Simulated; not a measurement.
`[SH][Al]1[CH2][SiH2]1` + H–F → `[F][Al]1[CH2][SiH2]1` + H₂S  (ligand exchange at the Al–S bond)

Program: an electronic-structure code. Geometries: PBE0-D4/def2-TZVP. ΔE: electronic, gas phase. CBS: MP2 limit from def2 TZ/QZ plus the TZ coupled-cluster correction, frozen cores. This one scheme is used for every species. DFT in def2-TZVPP. B3LYP here is the variant with VWN-RPA as its local correlation; programs differ in this. Each species was taken in one conformer, which may not be the lowest.

(1) Is it downhill or uphill in electronic energy at CCSD(T)/CBS, and by how much? (Best estimate.)

(2) What do these levels give: revPBE-D4, BLYP-D4, B3LYP-D4, PBE-QIDH, PBE, B3LYP, LC-ωPBE, RPA@PBE/def2-TZVPP, CCSD(T)/def2-TZVPP, SCS-MP2/def2-QZVPP, HF/CBS(def2), CCSD/CBS(def2)? (Estimate.)

(3) What do rigid-rotor, harmonic-oscillator terms from PBE0-D4/def2-TZVP frequencies (298.15 K, 1 bar) make of the CCSD(T)/CBS value? (Estimate.)

Largest T1 diagnostic among the species: 0.014.

Results:

(1) The calculation gave: Downhill: ΔE = -57.8 kJ/mol.

(2) The program gave: revPBE-D4 -49.7, BLYP-D4 -65.6, B3LYP-D4 -63.8, PBE-QIDH -53.2, PBE -54.4, B3LYP -69.4, LC-ωPBE -62.3, RPA@PBE/def2-TZVPP -62.6, CCSD(T)/def2-TZVPP -59.1, SCS-MP2/def2-QZVPP -63.1, HF/CBS(def2) -74.9, CCSD/CBS(def2) -61.3 kJ/mol.

(3) Computed: ΔZPE = -3.5 kJ/mol, ΔH = -62.9 kJ/mol, ΔS = 5 J/(mol·K), ΔG = -64.4 kJ/mol.

The D4 term adds +5.6 kJ/mol with B3LYP and +3.2 kJ/mol with PBE0; it sums over pairs of atoms, weighted by their polarisabilities, and B3LYP, whose exchange is more repulsive, gets the larger term. Leaving LDA and LC-ωPBE aside and taking each functional with its dispersion term where it has one, the values, not all of them listed here, spread over 21.4 kJ/mol, from CAM-B3LYP-D4 to HSE06-D4.

Wall times of runs on species here (2 to 9 atoms): revPBE-D4/def2-TZVPP single point (4 runs), 0.15 to 2.5 s each; CAM-B3LYP-D4/def2-TZVPP single point (4 runs), 0.2 to 4.5 s each; CCSD(T)/def2-QZVPP single point (2 runs), 0.75 to 8 s each; PBE0-D4/def2-TZVP vibrational analysis (4 runs), 1.2 s to 2.2 min each. They ran on 2 threads of AMD EPYC 7B13 or Intel Xeon 6975P-C (where recorded). Some hosts were shared, so the times are rough. The program was a development build.
